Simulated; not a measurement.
Reactions of `COC(C)(O)F`.

Program: an electronic-structure code. Geometries: PBE0-D4/def2-TZVP. ΔE: electronic, gas phase. CCSD(T)/CBS adds triple-zeta CCSD(T) − MP2 to the extrapolated MP2 energy (def2 sets, frozen cores). This one scheme is used for every species. DFT in def2-TZVPP. For Ge outer-core shells are correlated without core-valence functions, which leaves a few kJ/mol of doubt a bond. Scalar relativity is left out up to krypton. One conformer a species, not always the lowest.

| reaction | MP2/CBS(def2) (kJ/mol) | ωB97M-V (kJ/mol) | CCSD(T)/CBS(def2) (kJ/mol) |
| --- | --- | --- | --- |
| `COC(C)(O)F` + `[SiH3][GeH2][SH]` → `C[S][GeH2][SiH3]` + `CC(O)(O)F` | -49 | -39 | -42 |
| `COC(C)(O)F` + H₂S → `CC(O)(F)S` + CH₃OH | 22 | 32 | 27 |
| `COC(C)(O)F` + H₂ → `CC(O)F` + CH₃OH | -36 | -31 | -36 |
| `COC(C)(O)F` + `O[SiH](Cl)Cl` → `CO[SiH](Cl)Cl` + `CC(O)(O)F` | -1 | -2 | -1 |

Largest T1 diagnostic: 0.012, for `CC(O)(F)S`.

Wall-clock times of runs on species here: CCSD(T)/def2-TZVPP single point (11 runs), 0.1 s to 3 min each. They ran on 2 to 4 threads of various AMD EPYC, Arm Neoverse and Intel Xeon processors (where recorded), plus one NVIDIA H100 GPU for 2 of the runs. Some shared hosts and GPUs; development build.
